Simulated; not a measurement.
Saddle point of C$_{2}$H$_{10}$AlN, closed shell (CH₅Al ([CH3][AlH2]) + CH₅N ([CH3][NH2]) → CH₆AlN ([CH3][NH][AlH2]) + CH₄; bonds formed: C2–H5; dative contacts that become bonds: Al1–N6; bonds broken: Al1–C2, H5–N6), PBE0-D4/def2-TZVP structure:

Al1  (-0.534, -0.908, 0.859)
C2  (-0.751, 1.244, 1.091)
H3  (-1.825, -1.430, 0.094)
H4  (-0.050, -1.476, 2.261)
H5  (0.240, 0.611, 0.320)
N6  (0.900, -0.414, -0.295)
C7  (0.800, -0.428, -1.744)
H8  (-1.576, 0.914, 1.744)
H9  (-1.217, 1.875, 0.332)
H10  (-0.106, 1.853, 1.729)
H11  (1.849, -0.561, 0.025)
H12  (-0.211, -0.134, -2.038)
H13  (0.982, -1.421, -2.169)
H14  (1.498, 0.275, -2.209)
(Å)

Energies are electronic, without zero-point energy. Barriers and step energies count from the start structure reached by relaxing down the imaginary mode; all methods use the PBE0-D4 structures, on which another method's saddle can fall below an end. Computed with an electronic-structure code (basis: def2-TZVPP, with def2-QZVPP for the basis limit); correlated methods freeze the cores. B3LYP uses VWN-RPA correlation. Extrapolation: Hartree–Fock as exp(−7.88 √X), correlation as X^−2.97.

| method | barrier (kcal/mol) | step energy (kcal/mol) |
| --- | --- | --- |
| SPW92 | 25.18 | 7.68 |
| PBE-D4 | 29.07 | 4.26 |
| BLYP-D4 | 31.44 | 1.38 |
| r2SCAN-D4 | 31.23 | 5.02 |
| B97M-V | 35.46 | 4.14 |
| PBE0-D4 | 32.61 | 5.80 |
| B3LYP-D4 | ? | 2.82 |
| r2SCAN0-D4 | 33.86 | 5.95 |
| BHLYP-D4 | 38.47 | 4.15 |
| CAM-B3LYP-D4 | 35.25 | 3.76 |
| wB97X-V | ? | 5.04 |
| wB97M-V | ? | 4.76 |
| B2PLYP | 34.99 | 2.69 |
| PBE-QIDH | 34.99 | 5.97 |
| RPA on PBE | 36.17 | 4.02 |
| HF | 47.01 | 2.24 |
| MP2 | 34.56 | 4.34 |
| CCSD | 38.38 | 4.57 |
| CCSD(T) | 36.51 | 4.76 |

Task: Fill in the withheld barriers. (Judge from chemistry; the value comes from the calculation.)

Result: Computed: B3LYP-D4 34.09; wB97X-V 35.86; wB97M-V 35.58 kcal/mol. Each is the energy of the saddle less that of the start structure, by the same method.

For comparison, the barrier by CCSD(T) at an estimated basis limit (MP2 extrapolated from triple and quadruple zeta, plus CCSD(T) − MP2 in triple zeta) is 35.83 kcal/mol.

No T1 diagnostic of these runs exceeds 0.012.

The step is the kind of exchange with an N–H group that builds nitride films in atomic layer and chemical vapour deposition.

Labels in which every atom is bracketed show which atoms are joined, not bond orders.

For scale, one of the runs: CCSD(T)/def2-TZVPP, 275 basis functions, launched by `dft run in.yaml --threads 4 --pin off --events-out ev --progress --plain --max-ram 9574MiB`. Time: 2.6 min of wall clock on 4 CPU threads of an Arm Neoverse V2; the host was shared. Peak host memory: 7.4 GiB.
